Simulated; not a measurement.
Isoelectronic series with 15 electrons, each ion in its NIST ground configuration. Calculated with a radial shooting solver on a logarithmic mesh with Libxc functionals: Dirac Kohn-Sham, PBEsol, spin-unpolarised, spherical densities, point nucleus; open shells fill j = l - 1/2 first. Total energies (hartree) and orbital eigenvalues (eV) (* marks an orbital that is empty in some or all of the ions):

| ion | configuration | E (hartree) | 3d3/2* | 3p3/2 | 3p1/2 | 3s1/2 | 2p3/2 |
|---|---|---|---|---|---|---|---|
| I38+ | [Ne] 3s2 3p3 | -5886.62206 | -2490.310 | -2640.388 | -2716.313 | -2820.202 | -6663.652 |
| Pm46+ | [Ne] 3s2 3p3 | -8014.6331 | -3589.356 | -3769.201 | -3915.770 | -4043.543 | -9315.810 |
| Tm54+ | [Ne] 3s2 3p3 | -10527.0981 | -4893.758 | -5104.194 | -5365.824 | -5519.911 | -12421.41 |
| Ir62+ | [Ne] 3s2 3p3 | -13461.7943 | -6407.908 | -6649.916 | -7091.098 | -7274.723 | -15987.17 |
| At70+ | [Ne] 3s2 3p3 | -16870.3525 | -8136.982 | -8411.680 | -9125.156 | -9342.668 | -20020.75 |
| Np78+ | [Ne] 3s2 3p3 | -20825.5936 | -10086.93 | -10395.54 | -11514.99 | -11772.41 | -24530.58 |
| Md86+ | [Ne] 3s2 3p3 | -25435.1930 | -12264.42 | -12608.23 | -14329.20 | -14635.22 | -29525.41 |
| Mt94+ | [Ne] 3s2 3p3 | -30869.9935 | -14676.68 | -15056.91 | -17674.68 | -18042.64 | -35013.36 |

Timing: 8 timed runs behind this took 0.08 s of wall time each, on one thread (processor not recorded).
